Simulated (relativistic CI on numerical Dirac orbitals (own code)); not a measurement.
## Calculated levels, Bk58+

Calculated at this level of theory: Dirac-Coulomb-Breit CI, separate exchange-only KLI orbitals for each configuration, model QED, unscaled Slater integrals (own radial code, finite nucleus).

CI space (outside the closed core [Ar] 3d10): 4s2 4p6 4d3, 4s2 4p6 4d2 4f, 4s2 4p5 4d4, 4s2 4p5 4d3 4f, 4s 4p6 4d4, 4s 4p6 4d3 4f, 4s2 4p6 4d 4f 5s, 4s2 4p6 4d2 5s, 4s2 4p6 4d2 5p, 4s2 4p5 4d3 5s, 4p6 4d4 4f, 4s2 4p6 4d2 5f, 4s 4p6 4d2 4f 5s, 4s2 4p6 4d 5s 5p, 4s2 4p6 4d2 6s, 4s2 4p6 4d2 6p, 4s2 4p6 4d2 6f, 4s2 4p6 4d2 7p, 4s2 4p6 4d 4f2, 4s2 4p6 4f3, 4s2 4p5 4d 4f3, 4s 4p6 4d 4f3, 4s2 4p6 4f2 5s, 4p6 4d5, 4p5 4d6, 4p5 4d5 4f, 4s2 4p6 4d 5s2, 4s2 4p6 4f 5s2, 4s2 4p5 4d 4f 5s2, 4s 4p6 4d 4f 5s2. Double excitations out of closed p, d and f shells are left out; levels of such configurations are missing from the list, as are those of other unlisted configurations, and high levels can miss mixing partners. These lack a partner that the ground configuration has and come out too high: 4s2 4p6 4d2 5p, 4s2 4p5 4d3 5s, 4s2 4p6 4d2 5f, 4s2 4p6 4d2 6s, 4s2 4p6 4d2 6p.

The lowest level is 4s2 4p6 4d3 2D_3/2, with 42 % of that term; Hund's rules for 4s2 4p6 4d3 give 4F with J = 3/2, of which the calculation keeps J, while another term leads.

```tsv
No.	Configuration	Term	J	E (cm⁻¹)	%	Next component (%)	jj configuration (%)
1	4s2 4p6 4d3	2D	3/2	0	42	39 4F	4d3/2^3 (99)
2	4s2 4p6 4d3	4F	5/2	579121	78	19 2D	4d3/2^2 4d5/2 (99)
3	4s2 4p6 4d3	4P	3/2	605416	38	34 4F	4d3/2^2 4d5/2 (99)
4	4s2 4p6 4d3	2H	9/2	628871	49	40 2G	4d3/2^2 4d5/2 (99)
5	4s2 4p6 4d3	2G	7/2	631441	50	26 4F	4d3/2^2 4d5/2 (99)
6	4s2 4p6 4d3	4P	1/2	633018	56	44 2P	4d3/2^2 4d5/2 (99)
7	4s2 4p6 4d3	2D	5/2	748987	51	24 2F	4d3/2^2 4d5/2 (98)
8	4s2 4p6 4d3	4F	7/2	1200997	72	26 2G	4d3/2 4d5/2^2 (99)
9	4s2 4p6 4d3	4F	9/2	1226901	48	39 2H	4d3/2 4d5/2^2 (99)
10	4s2 4p6 4d3	4P	3/2	1248164	40	36 2D	4d3/2 4d5/2^2 (99)
11	4s2 4p6 4d3	4P	5/2	1263345	47	31 2D	4d3/2 4d5/2^2 (98)
12	4s2 4p6 4d3	2P	1/2	1263701	56	44 4P	4d3/2 4d5/2^2 (99)
13	4s2 4p6 4d3	2H	11/2	1272085	99	1 4s2 4p5 4d3 4f 2H	4d3/2 4d5/2^2 (99)
14	4s2 4p6 4d3	2F	7/2	1312829	74	24 2G	4d3/2 4d5/2^2 (99)
15	4s2 4p6 4d3	2F	5/2	1314229	45	42 2D	4d3/2 4d5/2^2 (99)
16	4s2 4p6 4d3	2D	3/2	1415893	84	11 2P	4d3/2 4d5/2^2 (99)
17	4s2 4p6 4d3	2G	9/2	1849547	47	42 4F	4d5/2^3 (99)
18	4s2 4p6 4d3	2P	3/2	1913073	45	36 2D	4d5/2^3 (99)
19	4s2 4p6 4d3	2D	5/2	1963133	57	21 2F	4d5/2^3 (98)
20	4p5 4d4(3P)	4P°	3/2	2042354	20	19 4D°	4p3/2^3 4d3/2^4 (98)
21	4p5 4d4(3P)	4D°	5/2	2581726	28	23 6D°	4p3/2^3 4d3/2^3 4d5/2 (97)
22	4p5 4d4(5D)	4P°	1/2	2626552	27	24 2P°	4p3/2^3 4d3/2^3 4d5/2 (98)
23	4p5 4d4(1D)	2F°	7/2	2633539	24	23 4D°	4p3/2^3 4d3/2^3 4d5/2 (97)
24	4p5 4d4(3P)	2D°	3/2	2634419	26	22 4F°	4p3/2^3 4d3/2^3 4d5/2 (98)
25	4p5 4d4(3F)	4F°	9/2	2636350	27	21 4G°	4p3/2^3 4d3/2^3 4d5/2 (98)
26	4p5 4d4(3F)	4G°	11/2	2663448	30	30 2H°	4p3/2^3 4d3/2^3 4d5/2 (98)
27	4p5 4d4(1G)	2G°	7/2	2674311	21	20 2F°	4p3/2^3 4d3/2^3 4d5/2 (97)
28	4p5 4d4(1G)	2F°	5/2	2699214	23	22 4F°	4p3/2^3 4d3/2^3 4d5/2 (96)
29	4p5 4d4(3F)	4D°	3/2	2723218	21	18 4P°	4p3/2^3 4d3/2^3 4d5/2 (95)
30	4p5 4d4(3F)	4D°	5/2	2737818	23	17 2D°	4p3/2^3 4d3/2^3 4d5/2 (95)
```

Energies count from the lowest computed level; ° marks odd parity. Percentages are summed over parent terms; the parents shown are those of the largest component, closed shells are left out there. Filled j subshells are mostly left out of the jj labels.

The mean weight of the leading LS term, summed over parents, in these 30 levels is 45 %, and that of the leading jj configuration (from the same eigenvectors) 98 %, so jj coupling describes them better and the LS labels are nominal.

At this charge energies of transitions that change n are usually good to better than 1 %, and those within a shell (Δn = 0) to a few per cent.

LS names give the leading component of a level, which can be under half, so a name can repeat, a term be missing and a line seem to break the LS rules.

Cost: the calculation behind this took 12 s of wall time on one thread of Arm Neoverse V2. The host was shared with other jobs, which can slow a run.
